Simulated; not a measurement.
All-electron atom: Ca+ in [Ne] 3s1 3p6 4s2 (not the ground configuration).

Calculated with a radial shooting solver on a logarithmic mesh with Libxc functionals: scalar-relativistic Kohn-Sham, LDA (Slater exchange, Perdew-Zunger correlation), spin-polarised, spherical densities, point nucleus; open shells are filled with parallel spins first.

Energy parts (eV):
| part | energy |
|---|---|
| total | -18414.439 |
| kinetic | 18528.698 |
| electron-nucleus | -43510.594 |
| Hartree | 7485.517 |
| exchange-correlation | -918.060 |

Orbitals (lengths in bohr, moments of r in powers of bohr; <r^-3> diverges for s and p1/2; r(max) is where P^2 peaks):
orbital  occ.  eigenvalue (eV)   r(max)   <1/r>    <r^-3>     <r^2>
1s up       1        -3956.636  0.05039   19.70         -  0.007977
1s down     1        -3956.186  0.05040   19.70         -  0.007977
2s up       1        -431.0729   0.3006   4.036         -    0.1581
2s down     1        -430.6225   0.3006   4.037         -    0.1580
2p up       3        -352.5896   0.2464   3.947     186.8    0.1333
2p down     3        -352.1450   0.2464   3.948     186.9    0.1331
3s up       1         -62.0987   0.9808   1.245         -     1.464
3s down     0         -60.7432   0.9822   1.240         -     1.480
3p up       3         -42.7105    1.024   1.128     21.84     1.732
3p down     3         -41.4684    1.027   1.120     21.53     1.762
3d up       0         -14.6093    1.105  0.8357     1.502     3.030
3d down     0         -13.7001    1.123  0.8162     1.435     3.244
4s up       1         -11.1221    2.862  0.4074         -     11.88
4s down     1         -11.0014    2.886  0.4042         -     12.06
4p up       0          -7.4293    3.381  0.3393     2.297     16.88
4p down     0          -7.3478    3.414  0.3370     2.283     17.16
5s up       0          -3.1693    6.891  0.1799         -     61.94
5s down     0          -3.1429    6.935  0.1789         -     62.70
4f down     0          -1.0653    9.119  0.1043  0.002300     159.9
4f up       0          -1.0643    9.139  0.1042  0.002302     160.4

The highest occupied level is 4s down at -11.001 eV. The configuration is held as typed, so some empty levels lie below it. The density falls to 0.001 e/bohr^3 at r = 4.63 bohr. Spin moment in Bohr magnetons: 1. Summed over all electrons, <r^2> = 37.01 bohr^2, which gives a Langevin (diamagnetic) susceptibility term of -29.3 x 10^-6 cm^3/mol.

Run time: the run behind this took 0.15 s of wall time on one thread (processor not recorded).
